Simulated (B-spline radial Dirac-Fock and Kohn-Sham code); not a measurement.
## Sg: input and output of one calculation

ΔSCF core binding energies without Breit or QED terms, calculated with a radial finite-basis atomic code.

Input (task.json):

```json
{"items": [{"Z": 106, "q": 0, "cfg": [[1, 0, 2], [2, 0, 2], [2, 1, 6], [3, 0, 2], [3, 1, 6], [3, 2, 10], [4, 0, 2], [4, 1, 6], [4, 2, 10], [4, 3, 14], [5, 0, 2], [5, 1, 6], [5, 2, 10], [5, 3, 14], [6, 0, 2], [6, 1, 6], [6, 2, 4], [7, 0, 2]], "A": 269, "rrms": 5.9666, "do": "settings", "holes": ["K", "L3", "M5"],
  "settings": [{"rel": "dirac", "method": "hf", "nuc": "fermi", "radius_factor": 1.0, "rmax": 45.0, "h": 0.3, "order": 7, "points": 10, "c_factor": 1.0, "maxit": 60, "damp": 0.5, "ndamp": 3, "tol": 1e-08}]}]}
```

Command: `python xray2_run.py task.json out`

Ground-state iterations:

```
iter   energy (Ha)        error
   1   -40718.20965362  6.87e+00
   2   -40722.25280704  4.55e-01
   3   -40723.67579921  1.37e-01
   4   -40723.70470480  6.03e-02
   5   -40723.70762514  1.09e-02
   6   -40723.70789964  2.00e-03
   7   -40723.70791862  5.16e-04
   8   -40723.70792233  7.43e-05
   9   -40723.70792250  3.57e-05
  10   -40723.70792253  1.09e-05
  11   -40723.70792253  9.14e-07
```

The ground state converged in 11 iterations, with total energy -40723.70792 Ha, virial ratio 1.74211 and highest orbital energy -6.99 eV. ΔSCF binding energies: K (1s) 165970.6 eV, L3 (2p3/2) 24017.3 eV, M5 (3d5/2) 5310.1 eV.
